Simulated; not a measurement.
Reactions of F$_{2}$H$_{5}$NOSi$_{2}$ (`O[SiH](F)N[SiH2]F`).

Isolated molecules relaxed with PBE0-D4/def2-TZVP; ΔE leaves out vibrations. CBS: MP2 limit from def2 TZ/QZ plus the TZ coupled-cluster correction, frozen cores. This one scheme is used for every species. Functionals use def2-TZVPP. Elements past krypton have def2 core potentials. For Ge, I, Se outer-core shells are correlated without core-valence functions, which leaves a few kJ/mol of doubt a bond. Scalar relativity is left out up to krypton. Each species was taken in one conformer, which may not be the lowest.

```
                                                                          reaction  MP2/CBS(def2) (eV)  CCSD/CBS(def2) (eV)  r2SCAN-D4 (eV)  ωB97X-V (eV)  CCSD(T)/CBS(def2) (eV)
   `O[SiH](F)N[SiH2]F` + `CC[SiH2][SiH3]` → `CC[SiH2][SiH2]F` + `O[SiH](F)N[SiH3]`                0.35                 0.34            0.36          0.33                    0.35
                        `O[SiH](F)N[SiH2]F` + H₂Se → `O[SiH](F)[SeH]` + `N[SiH2]F`                0.07                 0.13            0.08          0.11                    0.11
                         `O[SiH](F)N[SiH2]F` + `CBO` → `CBO[SiH](O)F` + `N[SiH2]F`               -0.37                -0.39           -0.37         -0.37                   -0.37
                              `O[SiH](F)N[SiH2]F` + HI → `O[SiH](F)I` + `N[SiH2]F`               -0.20                -0.10           -0.14         -0.11                   -0.11
        `O[SiH](F)N[SiH2]F` + `F[CH2][GeH3]` → `FC[SiH2]F` + `O[SiH](F)[NH][GeH3]`                0.60                 0.60            0.60          0.56                    0.60
                             `O[SiH](F)N[SiH2]F` + H₂O → `O[SiH](O)F` + `N[SiH2]F`               -0.42                -0.43           -0.48         -0.47                   -0.41
             `O[SiH](F)N[SiH2]F` + `FC[SiH2]S` → `O[SiH](F)[SiH2]S` + `FCN[SiH2]F`                1.20                 1.16            1.04          1.03                    1.13
                     `O[SiH](F)N[SiH2]F` + acetylene → `C#C[SiH2]F` + `N[SiH](O)F`                0.36                 0.38            0.32          0.37                    0.37
`O[SiH](F)N[SiH2]F` + `C[SiH2]C(N)F` → `N[C@@H](F)[Si@@H](O)F` + `C[SiH2]N[SiH2]F`                0.16                 0.17            0.16          0.15                    0.17
                 `O[SiH](F)N[SiH2]F` + `BC(=C)O` → `BC(=C)O[SiH2]F` + `N[SiH](O)F`               -0.25                -0.25           -0.23         -0.24                   -0.24
```

Largest T1 diagnostic: 0.013, for `C#C`.

Wall times of runs on species here (2 to 14 atoms): PBE0-D4/def2-TZVPP single point (27 runs), 0.2 to 15 s each on 2 to 4 threads, plus one NVIDIA H100 GPU for one of the runs; wB97X-V/def2-TZVPP single point (27 runs), 0.5 to 32 s each on 2 to 4 threads, plus one NVIDIA H100 GPU for one of the runs; PBE0-D4/def2-TZVP relaxation (27 runs), 0.8 s to 2.2 min each on 2 to 4 threads, plus one NVIDIA H100 GPU for 2 of the runs; PBE0-D4/def2-TZVP vibrational analysis (17 runs), 0.8 s to 6.5 min each on 2 to 4 threads, plus one NVIDIA H100 GPU for one of the runs. They ran on various AMD EPYC, Arm Neoverse and Intel Xeon processors (where recorded). Some hosts and some GPUs were shared with other jobs. The program was a development build.
